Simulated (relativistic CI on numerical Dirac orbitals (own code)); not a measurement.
Calculated levels, Pa³³⁺

Calculated at this level of theory: Dirac-Coulomb-Breit CI, separate exchange-only KLI orbitals for each configuration, model QED, unscaled Slater integrals (own radial code, finite nucleus).

Configuration list (outside the closed core [Ar] 3d10): 4s²4p⁶4d¹⁰4f¹², 4s²4p⁶4d¹⁰4f¹¹5s, 4s²4p⁶4d⁹4f¹³, 4s²4p⁶4d¹⁰4f¹⁰5s², 4s²4p⁶4d¹⁰4f¹¹5p, 4s²4p⁶4d⁸4f¹⁴, 4s²4p⁶4d¹⁰4f¹⁰5s5p, 4s²4p⁵4d¹⁰4f¹³, 4s²4p⁶4d¹⁰4f¹¹5d, 4s²4p⁶4d¹⁰4f¹⁰5p², 4s²4p⁶4d¹⁰4f¹⁰5s5d, 4s²4p⁶4d⁹4f¹²5s, 4s²4p⁶4d⁹4f¹¹5s², 4s²4p⁶4d¹⁰4f¹¹5f, 4s4p⁶4d¹⁰4f¹³, 4s²4p⁴4d¹⁰4f¹⁴, 4s²4p⁶4d¹⁰4f¹¹6s, 4s²4p⁶4d⁹4f¹²5p, 4s²4p⁶4d⁸4f¹³5s, 4s²4p⁶4d¹⁰4f¹¹5g, 4s²4p⁶4d¹⁰4f¹¹6p, 4s²4p⁶4d¹⁰4f¹¹6d, 4s²4p⁵4d⁹4f¹⁴, 4s²4p⁶4d⁸4f¹³5d, 4s²4p⁵4d¹⁰4f¹²5s, 4s²4p⁶4d¹⁰4f¹¹7s, 4p⁶4d¹⁰4f¹⁴, 4s4p⁶4d⁹4f¹⁴, 4s²4p⁴4d¹⁰4f¹³5s, 4s4p⁶4d¹⁰4f¹²5s, 4s4p⁵4d¹⁰4f¹⁴, 4s4p⁵4d¹⁰4f¹³5s, 4s4p⁶4d¹⁰4f¹²6s. Levels of other configurations are missing.

```csv
No.,Configuration,Term,J,E (cm⁻¹),%,Lifetime (s)
41,4f¹¹(2P°)5s,³P°,0,1556323,81,1.01e-07
42,4f¹¹(2D°)5s,¹D°,2,1558819,31,1.49e-07
43,4f¹¹(2P°)5s,³P°,1,1561445,51,1.27e-07
44,4f¹¹(2I°)5s,³I°,6,1566806,41,2.63e-07
45,4f¹¹(2I°)5s,³I°,7,1567483,60,3.69e-07
46,4f¹¹(4D°)5s,⁵D°,4,1574454,63,3.56e-06
47,4f¹¹(4G°)5s,⁵G°,2,1574600,30,8.60e-07
48,4f¹¹(2I°)5s,³I°,5,1574961,36,2.92e-07
49,4f¹¹(2H°)5s,³H°,6,1575898,46,2.84e-07
50,4f¹¹(2D°)5s,³D°,1,1577148,51,1.99e-07
51,4f¹¹(4D°)5s,³D°,2,1578940,28,4.71e-07
52,4f¹¹(2L°)5s,³L°,9,1580395,100,
53,4f¹¹(4G°)5s,³G°,3,1582805,24,1.24e-06
54,4f¹¹(4I°)5s,³I°,6,1584395,33,8.34e-07
55,4f¹¹(4I°)5s,⁵I°,5,1586463,29,2.70e-07
56,4f¹¹(2L°)5s,³L°,8,1586687,52,
57,4f¹¹(4D°)5s,³D°,3,1588878,58,5.57e-07
58,4f¹¹(4I°)5s,⁵I°,4,1595144,39,5.02e-06
59,4f¹¹(4I°)5s,³I°,5,1600332,42,1.83e-06
60,4f¹¹(2H°)5s,³H°,4,1613862,68,4.45e-07
61,4f¹¹(2H°)5s,³H°,5,1616293,36,3.12e-07
62,4f¹¹(2G°)5s,³G°,3,1618603,37,1.76e-06
63,4f¹¹(2G°)5s,³G°,4,1625138,44,1.80e-06
64,4f¹¹(4F°)5s,⁵F°,2,1625417,28,2.97e-07
65,4f¹¹(4G°)5s,³G°,3,1630453,34,8.64e-07
66,4f¹¹(4F°)5s,⁵F°,1,1631587,27,2.13e-07
67,4f¹¹(2P°)5s,³P°,2,1632653,29,4.34e-07
68,4f¹¹(2I°)5s,³I°,7,1638435,40,4.28e-06
69,4f¹¹(2K°)5s,³K°,6,1638724,47,4.25e-07
70,4f¹¹(2G°)5s,³G°,3,1658530,76,2.26e-07
```

Energies count from the lowest computed level; ° marks odd parity; lifetimes are radiative, by E1, M1, E2, M2 decay to levels of this space only; some are left blank where a channel outside the calculation adds to the decay or the decay crosses a small, uncertain gap. Percentages are summed over parent terms; the parents shown are those of the largest component, closed shells are left out there.

The mean weight of the leading LS term, summed over parents, in these 30 levels is 45 %, and that of the leading jj configuration (from the same eigenvectors) 86 %, so jj coupling describes them better and the LS labels are nominal.

At this charge energies of transitions that change n are usually good to better than 1 %, and those within a shell (Δn = 0) to a few per cent. Terms inside the open d or f shell come out 10 to 20 % too wide with unscaled integrals.

LS names give the leading component of a level, which can be under half, so a name can repeat, a term be missing and a line seem to break the LS rules.

The calculation behind this took 18 s on one thread (processor not recorded).
